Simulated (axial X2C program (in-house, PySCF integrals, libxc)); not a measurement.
# Spin–orbit effects down a group: molecules with O, PBE0

Computed with an axial X2C code built on PySCF integrals, spin-free (one-electron X2C) or two-component (2c: spin–orbit coupling with atomic mean-field Coulomb and Gaunt terms, which also bring small scalar terms), in Dyall basis sets with cores contracted in-house; open shells are unrestricted.

Basis sets: Cs dyall-cv3z, Fr dyall-cv3z, H dyall-v3z, K dyall-cv3z, Li dyall-cv3z, Na dyall-cv3z, O dyall-av3z, Rb dyall-cv3z.

```
molecule   spin-free state  Re (Å)  ωe (cm⁻¹)  De (eV)  2c state  Re 2c (Å)  ωe 2c (cm⁻¹)  De 2c (eV)
      OH  M_S = 1/2, Λ = 1   0.971     3761.9     4.40   Ω = 3/2      0.971        3761.8        4.41
     LiO  M_S = 1/2, Λ = 1   1.682      819.4     3.36   Ω = 3/2      1.682         819.2        3.37
     NaO  M_S = 1/2, Λ = 1   2.052      490.4     2.45   Ω = 3/2      2.052         490.3        2.46
      KO  M_S = 1/2, Λ = 0   2.152      426.2     2.78   Ω = 1/2      2.152         426.1        2.78
     RbO  M_S = 1/2, Λ = 0   2.239      379.4     2.83   Ω = 1/2      2.238         379.4        2.83
     CsO  M_S = 1/2, Λ = 0   2.283      358.8     3.17   Ω = 1/2      2.281         359.1        3.18
     FrO  M_S = 1/2, Λ = 0   2.345      349.5     2.95   Ω = 1/2      2.334         352.7        2.97
```

(1) Work out the shifts from the spin-free to the two-component result.

Each entry is the lowest single determinant of a limited PBE0 search at one distance. De goes to single-determinant-based atoms at the same level (for ions the charge split of lowest energy) and is withheld (n/a) where an atom does not fit its ground term or J level. Main or longest-lived isotopes. One determinant is a doubtful description, or other states lie close, for LiO, NaO, KO, RbO, CsO, FrO; these need not be ground states, and all values refer to the states named. Some light 2c atoms are not at their ground J level, so De misses part of their lowering (0.04 eV or less). The functionals have no current term, which raises determinants with orbital currents.

Results:

(1) 

```csv
molecule,2c state,ΔRe (Å),Δωe (cm⁻¹),ΔDe (eV)
OH,Ω = 3/2,0.000,-0.1,0.01
LiO,Ω = 3/2,0.000,-0.2,0.01
NaO,Ω = 3/2,0.000,-0.1,0.01
KO,Ω = 1/2,0.000,-0.1,0.00
RbO,Ω = 1/2,-0.001,0.0,0.00
CsO,Ω = 1/2,-0.002,0.3,0.01
FrO,Ω = 1/2,-0.011,3.2,0.02
```

Shifts of one unit in the last digit are rounding.

Time and hardware: 14 timed runs behind this (inputs of 2 atoms) took 1.1 to 9 s of wall time each (median 2.8 s), on one thread of various Arm Neoverse and Intel Xeon processors. The hosts were shared with other jobs.
